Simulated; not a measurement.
Compare A (`CC(C)O[Si]F`) with its isomer B (`C[Si]1(F)CCO1`).

Isolated molecules relaxed with PBE0-D4/def2-TZVP; ΔE leaves out vibrations. CBS: MP2 limit from def2 TZ/QZ plus the TZ coupled-cluster correction, frozen cores. Functionals use def2-TZVPP. B3LYP here is the variant with VWN-RPA as its local correlation; programs differ in this. Each species was taken in one conformer, which may not be the lowest.

Q: Which isomer does CCSD(T)/CBS put lower? Give the gap. (Estimate.)

A: the program gave: B, by 17.6 kcal/mol.

Q: Give E(B) − E(A) in kcal/mol with PBE0-D4, PBE-D4, B2PLYP, B3LYP, CCSD/def2-TZVPP, B3LYP-D4, r2SCAN-D4. (Best estimate.)

A: Computed: PBE0-D4 -19.9, PBE-D4 -16.7, B2PLYP -16.1, B3LYP -14.2, CCSD/def2-TZVPP -17.0, B3LYP-D4 -14.1, r2SCAN-D4 -21.0. None reverses the order clearly.

Largest T1 diagnostic: 0.013.

From PBE to PBE0 (25 % exact exchange), in def2-TZVPP and without D4, E(B) − E(A) moves by −3.2 kcal/mol.

Wall times of runs on species here: CCSD(T)/def2-TZVPP single point (2 runs), 6 s to 9.5 min each. They ran on 2 to 4 threads of AMD EPYC 7R13 or Intel Xeon at 2.5 GHz, plus one NVIDIA H100 GPU for one of the runs. Shared hosts and GPUs; development build.
